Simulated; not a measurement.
`[NH2][Zn][O][SiH3]` + H₂O → `[NH2][Zn][OH]` + silanol  (formal hydrolysis of a Zn–O bond)

Calculated with an electronic-structure code (gas phase, PBE0-D4/def2-TZVP geometries, no zero-point term in ΔE). CCSD(T)/CBS is the MP2 limit (def2-TZVPP, def2-QZVPP) plus CCSD(T) − MP2 in def2-TZVPP, frozen cores. This one scheme is used for every species. DFT in def2-TZVPP. Scalar relativity is left out up to krypton. Each species was taken in one conformer, which may not be the lowest.

CCSD(T)/CBS gives +27.5 kJ/mol.

(1) Another level gave +26.4 kJ/mol. Which?
A. PBE-QIDH/def2-TZVPP
B. B2PLYP/def2-TZVPP
C. revPBE/def2-TZVPP
D. HF/def2-TZVPP

Largest T1 diagnostic among the species: 0.017.

## Answers

(1) A. PBE-QIDH 26.4, B2PLYP 22.4, revPBE 14.9, HF/def2-TZVPP 32.4 kJ/mol.

In def2-TZVPP, CCSD(T) changes the Hartree–Fock value by −4.9 kJ/mol (the triples alone add −0.8 kJ/mol) and MP2 by −5.8 kJ/mol. From PBE to PBE0 (25 % exact exchange), in def2-TZVPP and without D4, ΔE moves by +6.2 kJ/mol. The D4 term adds +4.0 kJ/mol with B3LYP and +2.3 kJ/mol with PBE0; it sums over pairs of atoms, weighted by their polarisabilities, and B3LYP, whose exchange is more repulsive, gets the larger term.

B3LYP here is the variant with VWN-RPA as its local correlation; programs differ in this.

Wall times of runs on species here (3 to 9 atoms): CCSD(T)/def2-QZVPP single point, 1.4 s on 2 threads; PBE0-D4/def2-TZVP vibrational analysis (4 runs), 0.8 s to 1.9 min each on 2 to 4 threads. The processor was Arm Neoverse V1 (where recorded). Some hosts were shared with other jobs. The program was a development build.
